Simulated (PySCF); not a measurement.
Isomers of C7H11FOSi.

All values: PBE0/pcSseg-1 (PySCF) at GFN2-xTB geometries, gas phase, one conformer each.

(1) Rank by HOMO energy, highest first.
A. `[CH2:1]=[CH:2][CH2:3][C@@H:4]1[C:5](=[CH2:6])[C@H:7]1[O:8][SiH2:9][F:10]` with C1–C2–C3–C4 -8°, C2–C3–C4–C5 151°, C5–C7–O8–Si9 -79°, C7–O8–Si9–F10 -63°
B. `[CH:1]#[C:2][CH2:3][C@:4]([F:5])([SiH2:6][CH3:7])[C:8]([CH3:9])=[O:10]` with C2–C3–C4–F5 77°, C3–C4–Si6–C7 -51°, C3–C4–C8–C9 -137°
C. `[CH3:1][C:2]#[C:3]/[CH:4]=[C:5](\[CH3:6])[O:7][SiH2:8][CH2:9][F:10]` with C4–C5–O7–Si8 171°, C5–O7–Si8–C9 176°, O7–Si8–C9–F10 178°
D. `[CH2:1]=[CH:2][Si@H:3](/[CH:4]=[CH:5]\[CH:6]=[CH:7]\[F:8])[O:9][CH3:10]` with C1–C2–Si3–C4 96°, C2–Si3–C4–C5 63°, C4–C5–C6–C7 -179°, C2–Si3–O9–C10 -64°
E. `[CH2:1]=[C:2](/[CH:3]=[CH:4]\[O:5]/[CH:6]=[CH:7]/[F:8])[SiH2:9][CH3:10]` with C1–C2–C3–C4 173°, C3–C4–O5–C6 157°, C4–O5–C6–C7 -13°, C1–C2–Si9–C10 8°
F. `[CH2:1]=[C:2]([CH3:3])[C:4]1=[C:5]([F:6])[Si@@H:7]([O:8][CH3:9])[CH2:10]1` with C1–C2–C4–C5 -179°, C5–Si7–O8–C9 -92°

(2) Rank by the highest Hirshfeld charge on any atom, lowest value first.
A. `[CH3:1][O:2][Si@H:3]1[CH2:4][C:5]([CH:6]2[CH2:7][CH2:8]2)=[C:9]1[F:10]` with C1–O2–Si3–C4 -172°, C4–C5–C6–C7 34°
B. `[CH2:1]=[CH:2][Si@H:3](/[CH:4]=[CH:5]\[CH:6]=[CH:7]\[F:8])[O:9][CH3:10]` with C1–C2–Si3–C4 96°, C2–Si3–C4–C5 63°, C4–C5–C6–C7 -179°, C2–Si3–O9–C10 -64°
C. `[CH2:1]=[C:2]1[C@@H:3]([O:4][SiH2:5][F:6])[C@@H:7]1[CH:8]1[CH2:9][CH2:10]1` with C2–C3–O4–Si5 146°, C3–O4–Si5–F6 64°, C3–C7–C8–C9 -127°
D. `[CH2:1]=[C:2]([CH3:3])[C@@H:4]1[C:5](=[CH2:6])[C@@H:7]1[O:8][SiH2:9][F:10]` with C1–C2–C4–C5 -17°, C5–C7–O8–Si9 -34°, C7–O8–Si9–F10 164°
E. `[CH:1]#[C:2][CH2:3][C@:4]([F:5])([SiH2:6][CH3:7])[C:8]([CH3:9])=[O:10]` with C2–C3–C4–F5 77°, C3–C4–Si6–C7 -51°, C3–C4–C8–C9 -137°
F. `[CH3:1][C:2]#[C:3]/[CH:4]=[C:5](/[CH2:6][CH2:7][F:8])[SiH2:9][OH:10]` with C4–C5–C6–C7 -96°, C5–C6–C7–F8 -71°, C4–C5–Si9–O10 180°, C5–Si9–O10–H -56°

(3) Rank by dipole moment, lowest first.
A. `[CH3:1][C:2]#[C:3]/[CH:4]=[C:5](\[CH3:6])[O:7][SiH2:8][CH2:9][F:10]` with C4–C5–O7–Si8 171°, C5–O7–Si8–C9 176°, O7–Si8–C9–F10 178°
B. `[CH2:1]=[C:2](/[CH:3]=[CH:4]\[O:5]/[CH:6]=[CH:7]/[F:8])[SiH2:9][CH3:10]` with C1–C2–C3–C4 173°, C3–C4–O5–C6 157°, C4–O5–C6–C7 -13°, C1–C2–Si9–C10 8°
C. `[CH:1]#[C:2][CH2:3][C@:4]([F:5])([SiH2:6][CH3:7])[C:8]([CH3:9])=[O:10]` with C2–C3–C4–F5 77°, C3–C4–Si6–C7 -51°, C3–C4–C8–C9 -137°
D. `[CH3:1][O:2][Si@H:3]1[CH2:4][C:5]([CH:6]2[CH2:7][CH2:8]2)=[C:9]1[F:10]` with C1–O2–Si3–C4 -172°, C4–C5–C6–C7 34°
E. `[CH2:1]=[CH:2][Si@H:3](/[CH:4]=[CH:5]\[CH:6]=[CH:7]\[F:8])[O:9][CH3:10]` with C1–C2–Si3–C4 96°, C2–Si3–C4–C5 63°, C4–C5–C6–C7 -179°, C2–Si3–O9–C10 -64°
F. `[CH2:1]=[CH:2][CH2:3][C@@H:4]1[C:5](=[CH2:6])[C@H:7]1[O:8][SiH2:9][F:10]` with C1–C2–C3–C4 -8°, C2–C3–C4–C5 151°, C5–C7–O8–Si9 -79°, C7–O8–Si9–F10 -63°

Answers

(1) C (-6.12 eV), E (-6.40 eV), F (-6.54 eV), D (-6.74 eV), B (-7.41 eV), A (-7.53 eV).

(2) E (+0.335 e), F (+0.375 e), B (+0.402 e), A (+0.414 e), D (+0.448 e), C (+0.476 e).

(3) C (0.94 D), E (1.12 D), D (1.35 D), B (1.62 D), F (1.99 D), A (2.15 D).

All values together:

```csv
SMILES,μ (D),HOMO (eV),LUMO (eV),lowest IAO charge (e),highest IAO charge (e),lowest Hirshfeld charge (e),highest Hirshfeld charge (e)
C=C(C)[C@@H]1C(=C)[C@@H]1O[SiH2]F,3.12,-7.29,-0.51,-0.614 (O),+1.280 (Si),-0.215 (F),+0.448 (Si)
C=CC[C@@H]1C(=C)[C@H]1O[SiH2]F,1.99,-7.53,-0.31,-0.626 (O),+1.287 (Si),-0.216 (F),+0.477 (Si)
CC#C/C=C(\C)O[SiH2]CF,2.15,-6.12,-0.23,-0.590 (O),+1.009 (Si),-0.189 (O),+0.408 (Si)
CO[Si@H]1CC(C2CC2)=C1F,1.35,-6.57,0.13,-0.626 (O),+1.113 (Si),-0.222 (O),+0.414 (Si)
C#CC[C@](F)([SiH2]C)C(C)=O,0.94,-7.41,-0.89,-0.721 (C),+0.764 (Si),-0.223 (O),+0.335 (Si)
C=C[Si@H](/C=C\C=C\F)OC,1.12,-6.74,-1.05,-0.632 (O),+1.117 (Si),-0.221 (O),+0.402 (Si)
C=CCC1=C(F)[Si@@H](OC)C1,1.63,-6.99,-0.16,-0.624 (O),+1.112 (Si),-0.221 (O),+0.416 (Si)
CC#C/C=C(/CCF)[SiH2]O,2.70,-6.70,-1.04,-0.797 (O),+1.008 (Si),-0.312 (O),+0.375 (Si)
C=C(C)C1=C(F)[Si@@H](OC)C1,1.54,-6.54,-0.93,-0.624 (O),+1.114 (Si),-0.221 (O),+0.416 (Si)
C=C1[C@@H](O[SiH2]F)[C@@H]1C1CC1,1.93,-7.49,-0.33,-0.624 (O),+1.285 (Si),-0.216 (O/F),+0.476 (Si)
C=C(/C=C\O/C=C/F)[SiH2]C,1.62,-6.40,-1.04,-0.723 (C),+0.764 (Si),-0.218 (C),+0.315 (Si)
```

Conformers: `[CH2:1]=[C:2]([CH3:3])[C@@H:4]1[C:5](=[CH2:6])[C@@H:7]1[O:8][SiH2:9][F:10]` with C1–C2–C4–C5 -17°, C5–C7–O8–Si9 -34°, C7–O8–Si9–F10 164°; `[CH2:1]=[CH:2][CH2:3][C@@H:4]1[C:5](=[CH2:6])[C@H:7]1[O:8][SiH2:9][F:10]` with C1–C2–C3–C4 -8°, C2–C3–C4–C5 151°, C5–C7–O8–Si9 -79°, C7–O8–Si9–F10 -63°; `[CH3:1][C:2]#[C:3]/[CH:4]=[C:5](\[CH3:6])[O:7][SiH2:8][CH2:9][F:10]` with C4–C5–O7–Si8 171°, C5–O7–Si8–C9 176°, O7–Si8–C9–F10 178°; `[CH3:1][O:2][Si@H:3]1[CH2:4][C:5]([CH:6]2[CH2:7][CH2:8]2)=[C:9]1[F:10]` with C1–O2–Si3–C4 -172°, C4–C5–C6–C7 34°; `[CH:1]#[C:2][CH2:3][C@:4]([F:5])([SiH2:6][CH3:7])[C:8]([CH3:9])=[O:10]` with C2–C3–C4–F5 77°, C3–C4–Si6–C7 -51°, C3–C4–C8–C9 -137°; `[CH2:1]=[CH:2][Si@H:3](/[CH:4]=[CH:5]\[CH:6]=[CH:7]\[F:8])[O:9][CH3:10]` with C1–C2–Si3–C4 96°, C2–Si3–C4–C5 63°, C4–C5–C6–C7 -179°, C2–Si3–O9–C10 -64°; `[CH2:1]=[CH:2][CH2:3][C:4]1=[C:5]([F:6])[Si@@H:7]([O:8][CH3:9])[CH2:10]1` with C1–C2–C3–C4 117°, C2–C3–C4–C5 103°, C5–Si7–O8–C9 -93°; `[CH3:1][C:2]#[C:3]/[CH:4]=[C:5](/[CH2:6][CH2:7][F:8])[SiH2:9][OH:10]` with C4–C5–C6–C7 -96°, C5–C6–C7–F8 -71°, C4–C5–Si9–O10 180°, C5–Si9–O10–H -56°; `[CH2:1]=[C:2]([CH3:3])[C:4]1=[C:5]([F:6])[Si@@H:7]([O:8][CH3:9])[CH2:10]1` with C1–C2–C4–C5 -179°, C5–Si7–O8–C9 -92°; `[CH2:1]=[C:2]1[C@@H:3]([O:4][SiH2:5][F:6])[C@@H:7]1[CH:8]1[CH2:9][CH2:10]1` with C2–C3–O4–Si5 146°, C3–O4–Si5–F6 64°, C3–C7–C8–C9 -127°; `[CH2:1]=[C:2](/[CH:3]=[CH:4]\[O:5]/[CH:6]=[CH:7]/[F:8])[SiH2:9][CH3:10]` with C1–C2–C3–C4 173°, C3–C4–O5–C6 157°, C4–O5–C6–C7 -13°, C1–C2–Si9–C10 8°.

Run times: 11 timed runs behind this (PBE0/pcSseg-1 NMR shielding; inputs of 21 atoms) needed 52 s to 2 min of wall time each (median 91 s), on one thread of various Arm Neoverse and Intel Xeon processors. The hosts were shared with other jobs, which can slow a run.
